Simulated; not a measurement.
Valence configurations of the berkelium ion Bk+ (all share [Rn]). Calculated with a radial shooting solver on a logarithmic mesh with Libxc functionals: Dirac Kohn-Sham, PBE, spin-unpolarised, spherical densities, finite nucleus; open shells fill j = l - 1/2 first; Fermi nuclear charge, rms radius 5.82 fm (estimated from 0.836 A^(1/3) + 0.57 fm). Order these by energy: 5f10; 5f5 6d1 7s2 7p2; 5f9 6d1; 5f4 6d2 7s2 7p2; 5f8.5 6d0.5 7s1; 5f8 6d1 7s1; 5f5 6d2 7s1 7p2; 5f9 7s1; 5f7 6d2 7s1; 5f8 7s1 7p1.

Answer. From the lowest, in eV above it: 5f9 7s1 0.000; 5f8.5 6d0.5 7s1 1.396; 5f10 1.680; 5f9 6d1 2.420; 5f8 6d1 7s1 3.406; 5f8 7s1 7p1 5.531; 5f7 6d2 7s1 9.387; 5f5 6d2 7s1 7p2 42.004; 5f5 6d1 7s2 7p2 43.585; 5f4 6d2 7s2 7p2 62.997. NIST lists [Rn] 5f9 7s1 as the ground configuration; this level of theory agrees among the configurations tried. The energies are those of spherical spin-averaged densities, not of single terms.

Timing: 10 timed runs behind this needed 0.21 to 0.24 s of wall time each (median 0.23 s), on one thread (processor not recorded).
